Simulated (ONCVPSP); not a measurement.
LDA (Perdew-Zunger) ONCV dataset for In, scalar-relativistic all-electron reference.

- Element: indium
- Generator: ONCVPSP 4.0.1
- Type: optimised norm-conserving Vanderbilt (ONCV)
- Functional: LDA (Perdew-Zunger)
- Relativity: scalar-relativistic
- Frozen core: [Kr]
- Valence charge: 13
- Reference configuration: 4d10 5s1.5 5p1.5
- Partial waves: 5s: rc 1.60 bohr, ncon 4, nbas 7, qcut 3.5 1/bohr, 2 projectors, debl 3.5 Ha; 5p: rc 3.05 bohr, ncon 5, nbas 9, qcut 3.1 1/bohr, 3 projectors, debl 2.8 Ha; 4d: rc 1.15 bohr, ncon 5, nbas 9, qcut 9.1 1/bohr, 2 projectors, debl 1.5 Ha
- Local potential: polynomial inside 1.15 bohr (lpopt 5, dvloc0 6 Ha)
- Core correction: Teter function, fcfact 2.5, rcfact 1.1

All-electron outer shells of the reference configuration (LDA (Perdew-Zunger), scalar-relativistic, ld1.x):

| shell | level (eV) | outermost node (bohr) | outermost maximum (bohr) |
| --- | --- | --- | --- |
| 4s | -120.32 | 0.41 | 0.77 |
| 4p | -78.90 | 0.42 | 0.82 |
| 4d | -19.54 | 0.40 | 0.94 |
| 5s | -9.00 | 1.02 | 2.13 |
| 5p | -3.06 | 1.14 | 2.78 |

Q: Does the generator finish with these settings?

A: No. ONCVPSP 4.0.1 stopped with "optimize: ERROR ps0norm > uunorm, code will stop": the continuity conditions at rc already need more norm inside rc than the all-electron wave has, so norm conservation cannot be met. It happened in the s channel.

The ONCVPSP run behind this lasted 0.4 s of wall time on one thread (processor not recorded).
